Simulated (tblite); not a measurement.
Species: C7H18NP.
SMILES with atom numbers: `[CH3:1][N:2]([CH3:3])[CH2:4][PH:5][C:6]([CH3:7])([CH3:8])[CH3:9]` (hydrogens: H10, H11, H12 on C1; H13, H14, H15 on C3; H16, H17 on C4; H18 on P5; H19, H20, H21 on C7; H22, H23, H24 on C8; H25, H26, H27 on C9)

Computed with GFN2-xTB (tblite), gas phase: L-BFGS steps from a force-field or distance-geometry start until the largest atomic force falls under 0.01 eV/Å.

Step 33: E = -805.4605 eV
```
atom  x, y, z in Å  |  force x, y, z in eV/Å
C1      3.3340    0.8503   -0.0131    0.012   0.000  -0.012
N2      2.3412   -0.1861    0.1725    0.028   0.009   0.067
C3      2.7780   -1.4550   -0.3653   -0.024   0.033  -0.001
C4      1.0302    0.1830   -0.3252    0.067   0.007   0.005
P5     -0.1887   -0.8283    0.6693    0.031   0.005  -0.039
C6     -1.8422   -0.0166    0.2368   -0.021   0.000   0.012
C7     -1.8290    1.5057    0.3355   -0.007  -0.002  -0.017
C8     -2.2304   -0.4570   -1.1746    0.009   0.013   0.015
C9     -2.8542   -0.5657    1.2430   -0.017  -0.016   0.016
H10     3.0109    1.7647    0.4849   -0.030  -0.033   0.002
H11     4.2676    0.5247    0.4457   -0.002   0.007  -0.024
H12     3.5245    1.0796   -1.0738    0.006  -0.021  -0.008
H13     3.6948   -1.7677    0.1363   -0.047   0.033  -0.037
H14     2.0016   -2.1966   -0.1727    0.024  -0.003  -0.003
H15     2.9591   -1.4066   -1.4514    0.021  -0.036   0.013
H16     0.8771    1.2510   -0.1557   -0.031  -0.022   0.040
H17     0.9145   -0.0178   -1.4055   -0.005  -0.012   0.016
H18     0.0157   -0.0896    1.8424   -0.009   0.016  -0.015
H19    -1.1875    1.9497   -0.4220   -0.008   0.021   0.003
H20    -2.8400    1.8814    0.1791    0.014   0.042   0.018
H21    -1.4914    1.8258    1.3208   -0.001   0.016  -0.038
H22    -1.5572   -0.0226   -1.9118    0.001  -0.026  -0.014
H23    -3.2451   -0.1363   -1.4092    0.017  -0.007   0.002
H24    -2.1830   -1.5424   -1.2564   -0.009   0.020  -0.018
H25    -3.8515   -0.1922    1.0157   -0.018  -0.013   0.014
H26    -2.5916   -0.2556    2.2531   -0.007  -0.013   0.013
H27    -2.8773   -1.6532    1.2148    0.006  -0.016  -0.009
```

Step 34: E = -805.4616 eV
```
atom  x, y, z in Å  |  force x, y, z in eV/Å
C1      3.3362    0.8505   -0.0163    0.017   0.002  -0.024
N2      2.3411   -0.1826    0.1773    0.037   0.004   0.048
C3      2.7753   -1.4530   -0.3593   -0.011   0.012  -0.013
C4      1.0300    0.1880   -0.3206    0.102   0.010  -0.011
P5     -0.1881   -0.8320    0.6608   -0.005  -0.009   0.010
C6     -1.8419   -0.0177    0.2351   -0.026  -0.012  -0.005
C7     -1.8263    1.5047    0.3339   -0.009  -0.011  -0.020
C8     -2.2335   -0.4574   -1.1757    0.011   0.019   0.009
C9     -2.8535   -0.5667    1.2424   -0.002  -0.014   0.011
H10     3.0150    1.7678    0.4776   -0.015  -0.034   0.004
H11     4.2717    0.5244    0.4399   -0.031   0.021  -0.029
H12     3.5232    1.0743   -1.0797    0.001  -0.025   0.013
H13     3.6936   -1.7663    0.1397   -0.057   0.037  -0.031
H14     1.9992   -2.1945   -0.1655    0.020  -0.003   0.009
H15     2.9546   -1.4090   -1.4461    0.018  -0.019   0.015
H16     0.8728    1.2533   -0.1405   -0.018  -0.011   0.031
H17     0.9189   -0.0037   -1.4030   -0.010  -0.007   0.011
H18     0.0133   -0.1007    1.8394   -0.006   0.005  -0.014
H19    -1.1855    1.9480   -0.4247   -0.013   0.020   0.001
H20    -2.8371    1.8813    0.1798    0.011   0.046   0.016
H21    -1.4863    1.8240    1.3182    0.002   0.018  -0.027
H22    -1.5622   -0.0235   -1.9147    0.006  -0.013  -0.016
H23    -3.2486   -0.1369   -1.4075    0.012  -0.006  -0.002
H24    -2.1851   -1.5423   -1.2600   -0.015   0.009  -0.008
H25    -3.8506   -0.1915    1.0161   -0.012  -0.020   0.017
H26    -2.5892   -0.2577    2.2521   -0.008  -0.008   0.019
H27    -2.8770   -1.6544    1.2144    0.002  -0.008  -0.015
```

**Question.** Estimate the geometry and energy of step 35. (The exact step hangs on the optimiser's Hessian estimate; all steps are aligned on step 34, rigid shifts and turns removed.)

**Answer.** E = -805.4625 eV, largest force 0.088 eV/Å
```
atom  x, y, z in Å  |  force x, y, z in eV/Å
C1      3.3386    0.8509   -0.0200    0.015   0.002  -0.024
N2      2.3420   -0.1790    0.1827    0.032  -0.002   0.010
C3      2.7722   -1.4508   -0.3536    0.002  -0.010  -0.020
C4      1.0316    0.1930   -0.3161    0.087   0.007  -0.013
P5     -0.1876   -0.8359    0.6524   -0.028  -0.013   0.045
C6     -1.8420   -0.0190    0.2334   -0.019  -0.016  -0.018
C7     -1.8238    1.5033    0.3320   -0.010  -0.011  -0.017
C8     -2.2364   -0.4576   -1.1768    0.009   0.016  -0.002
C9     -2.8529   -0.5678    1.2420    0.010  -0.010   0.004
H10     3.0189    1.7704    0.4705   -0.002  -0.026   0.006
H11     4.2753    0.5244    0.4338   -0.035   0.029  -0.024
H12     3.5223    1.0689   -1.0854   -0.004  -0.025   0.022
H13     3.6912   -1.7642    0.1427   -0.041   0.029  -0.013
H14     1.9968   -2.1921   -0.1578    0.010  -0.004   0.018
H15     2.9505   -1.4118   -1.4406    0.009   0.003   0.008
H16     0.8687    1.2554   -0.1249    0.000  -0.002   0.021
H17     0.9230    0.0102   -1.4004   -0.003  -0.001   0.010
H18     0.0107   -0.1122    1.8363   -0.002  -0.005  -0.009
H19    -1.1839    1.9465   -0.4274   -0.016   0.015  -0.004
H20    -2.8341    1.8820    0.1809    0.004   0.045   0.012
H21    -1.4812    1.8224    1.3152    0.005   0.018  -0.013
H22    -1.5671   -0.0244   -1.9179    0.010   0.001  -0.015
H23    -3.2521   -0.1376   -1.4060    0.004  -0.002  -0.006
H24    -2.1875   -1.5420   -1.2636   -0.019  -0.004   0.002
H25    -3.8499   -0.1911    1.0168   -0.005  -0.027   0.019
H26    -2.5868   -0.2597    2.2514   -0.009  -0.005   0.020
H27    -2.8766   -1.6556    1.2137   -0.002  -0.002  -0.017
```

The energy changes by -0.0009 eV. The first-order estimate −F·Δx gives -0.0013 eV and the mean of the old and new forces, exact on a quadratic surface, -0.0009 eV. The step makes an angle of 80° with the force vector and moves no atom by more than 0.016 Å.

What follows is the cost of the whole relaxation. Hardware: Arm Neoverse V1, one thread, no GPU (shared host). Cost: 0.79 s.
